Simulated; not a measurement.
`CC(C)[NH][Ti]([Cl])([Cl])[Cl]` → `[NH2][Ti]([Cl])([Cl])[Cl]` + propene at 298.15 K and 1 bar (alkene loss).

Program: an electronic-structure code. Geometries: PBE0-D4/def2-TZVP. ΔE: electronic, gas phase. CCSD(T)/CBS adds triple-zeta CCSD(T) − MP2 to the extrapolated MP2 energy (def2 sets, frozen cores). For Ti outer-core shells are correlated without core-valence functions, which leaves a few kJ/mol of doubt a bond. Scalar relativity is left out up to krypton. Each species was taken in one conformer, which may not be the lowest.

```tsv
species	CCSD(T)/CBS energy (Eh)	H − E (kJ/mol)	S (J/(mol·K))
`CC(C)[NH][Ti]([Cl])([Cl])[Cl]`	-2402.18015	334.5	470.1
`[NH2][Ti]([Cl])([Cl])[Cl]`	-2284.39597	99.5	391.4
`C=CC`	-117.74610	222.5	264.5
```

H − E and S are ideal-gas, rigid-rotor, harmonic terms from PBE0-D4/def2-TZVP, for one conformer and one mirror image of each species. 1 Eh = 2625.50 kJ/mol, R = 8.31446 J/(mol·K).

By hand: ΔE, ΔH, ΔS and ΔG.

ΔE = (-2284.39597) + (-117.74610) − (-2402.18015) = 0.03808 Eh = 100.0 kJ/mol. Δ(H − E) = 99.5 + 222.5 − 334.5 = -12.5, so ΔH = 87.5 kJ/mol. ΔS = 391.4 + 264.5 − 470.1 = 185.8 J/(mol·K). ΔG = 87.5 − 298.15 × (185.8)/1000 = 32.1 kJ/mol.

By hand: the equilibrium constant, and the temperature at which ΔG would vanish if ΔH and ΔS stayed fixed.

log₁₀ K = −ΔG/(RT ln 10) = -5.6. ΔG = 0 at ΔH/ΔS = 471 K.

The number of gas molecules changes by +1, which sets the sign of ΔS. A doubt of 5 kJ/mol in ΔE shifts log₁₀ K by 0.9 here. Other conformers and mirror images would add mixing entropy, several J/(mol·K) or more a flexible species. Modes under 60 cm⁻¹, often nearly free rotors, make the harmonic entropy too high. These are equilibria of isolated gas molecules and say nothing of rates. Largest T1 diagnostic: 0.025 (customary marks: 0.02 for closed shells, 0.045 for open ones).

Wall-clock times of runs on species here (7 to 16 atoms): PBE0-D4/def2-TZVP relaxation (3 runs), 17 to 73 s each on 2 to 5 threads, plus one NVIDIA H100 GPU for one of the runs; PBE0-D4/def2-TZVP vibrational analysis (3 runs), 38 s to 4.6 min each on 2 to 5 threads, plus one NVIDIA H100 GPU for one of the runs. The processor was AMD EPYC 7R13 (where recorded). Some hosts and some GPUs were shared, and the program was a development build.
